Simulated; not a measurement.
Reactions of `O[SiH2]OCS`.

Isolated molecules relaxed with PBE0-D4/def2-TZVP; ΔE leaves out vibrations. CCSD(T)/CBS adds triple-zeta CCSD(T) − MP2 to the extrapolated MP2 energy (def2 sets, frozen cores). This one scheme is used for every species. DFT in def2-TZVPP. For Ge outer-core shells are correlated without core-valence functions, which leaves a few kJ/mol of doubt a bond. Scalar relativity is left out up to krypton. One conformer a species, not always the lowest.

```
                                                         reaction  PBE0-D4 (eV)  ωB97M-V (eV)  MP2/CBS(def2) (eV)  ωB97X-V (eV)  CCSD(T)/CBS(def2) (eV)
                          `O[SiH2]OCS` + H₂O → `OCS` + `O[SiH2]O`          0.15          0.13                0.17          0.12                    0.16
          `O[SiH2]OCS` + `CN[SiH3]` → `CN([SiH3])[SiH2]O` + `OCS`          0.51          0.53                0.50          0.54                    0.50
`O[SiH2]OCS` + `O[Si](F)(Cl)Cl` → `O[SiH2]O[Si](F)(Cl)Cl` + `OCS`         -0.04         -0.04               -0.06         -0.06                   -0.08
        `O[SiH2]OCS` + `N[SiH](O)O` → `O[SiH2]N[SiH](O)O` + `OCS`          0.42          0.44                0.46          0.44                    0.44
  `O[SiH2]OCS` + `O[SiH2][SiH3]` → `O[SiH2]O[SiH2][SiH3]` + `OCS`         -0.05         -0.05               -0.06         -0.06                   -0.08
      `O[SiH2]OCS` + `[CH3][GeH3]` → `O[SiH2][CH2][GeH3]` + `OCS`          1.17          1.23                1.22          1.23                    1.21
                      `O[SiH2]OCS` + `FCS` → `FCSCS` + `O[SiH2]O`         -0.41         -0.39               -0.55         -0.37                   -0.45
    `O[SiH2]OCS` + `C=C[SiH](O)O` → `C=C[SiH](O)O[SiH2]O` + `OCS`         -0.04         -0.04               -0.04         -0.05                   -0.06
```

Largest T1 diagnostic: 0.012, for `O[SiH2]O[SiH2][SiH3]`.

Wall times of runs on species here (3 to 15 atoms): PBE0-D4/def2-TZVPP single point (18 runs), 0.2 to 10 s each on 2 to 4 threads, plus one NVIDIA H100 GPU for 4 of the runs; PBE0-D4/def2-TZVP vibrational analysis (13 runs), 0.8 s to 4.9 min each on 2 to 4 threads, plus one NVIDIA H100 GPU for one of the runs. They ran on various AMD EPYC, Arm Neoverse and Intel Xeon processors (where recorded). Some hosts and some GPUs were shared, so the times are rough. The program was a development build.
